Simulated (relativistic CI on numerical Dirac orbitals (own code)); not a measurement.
# Sensitivity of the levels of Ds LX to α and to the nuclear radius

Computed by Dirac-Coulomb-Breit CI, KLI orbitals optimised for each configuration, derivatives by finite differences, unscaled Slater integrals, QED left out (own radial code, finite nucleus).

Configuration list (outside the closed core [Ar] 3d10 4p6 4d10): 4s²4f⁵, 4s²4f⁴5s, 4s²4f³5s², 4s4f⁴5s², 4f⁵5s². Levels of other configurations are missing.

With x = (α/α₀)² − 1 an excitation energy changes as ω = ω₀ + qx; K = 2q/ω₀ is the relative enhancement. Terms are leading LS components, so labels can repeat. The field-shift factor is F = δν/δ⟨r²⟩ for the transition from the lowest level.

Lowest level 4s²4f⁵ ⁴G°5/2.

```tsv
Level	ω₀ (cm⁻¹)	q (cm⁻¹)	K	F (GHz/fm²)
4s²4f⁵ ⁴G°7/2	268647	292500	2.18	94.7
4s²4f⁵ ⁶H°5/2	283658	291400	2.05	95.3
4s²4f⁵ ⁴F°3/2	292371	290800	1.99	95.7
4s²4f⁵ ⁴D°1/2	314245	294400	1.87	98.2
4s²4f⁵ ²L°15/2	315814	275900	1.75	94.8
4s²4f⁵ ²H°9/2	331133	294400	1.78	99.8
4s²4f⁵ ²I°11/2	344455	288700	1.68	99.4
4s²4f⁵ ²K°13/2	351234	288000	1.64	100
4s²4f⁵ ²G°7/2	374729	308400	1.65	106
4s²4f⁵ ²H°9/2	402267	305100	1.52	107
4s²4f⁵ ²D°5/2	421995	298000	1.41	106
4s²4f⁵ ²H°11/2	435875	303700	1.39	109
4s²4f⁵ ⁴P°3/2	445968	292500	1.31	106
4s²4f⁵ ⁴D°7/2	560010	313800	1.12	120
4s²4f⁵ ⁶H°9/2	571527	570500	2	188
4s²4f⁵ ⁶F°5/2	586062	581700	1.99	192
4s²4f⁵ ⁴M°15/2	591655	571500	1.93	191
4s²4f⁵ ⁶F°7/2	596781	562500	1.89	187
4s²4f⁵ ⁴F°3/2	599909	582600	1.94	193
4s²4f⁵ ⁶H°11/2	600579	582200	1.94	193
4s²4f⁵ ²P°1/2	603321	574900	1.91	191
4s²4f⁵ ⁴L°13/2	608341	579800	1.91	193
4s²4f⁵ ⁴M°17/2	608764	564500	1.85	190
```

At this charge energies of transitions that change n are usually good to better than 1 %, and those within a shell (Δn = 0) to a few per cent.
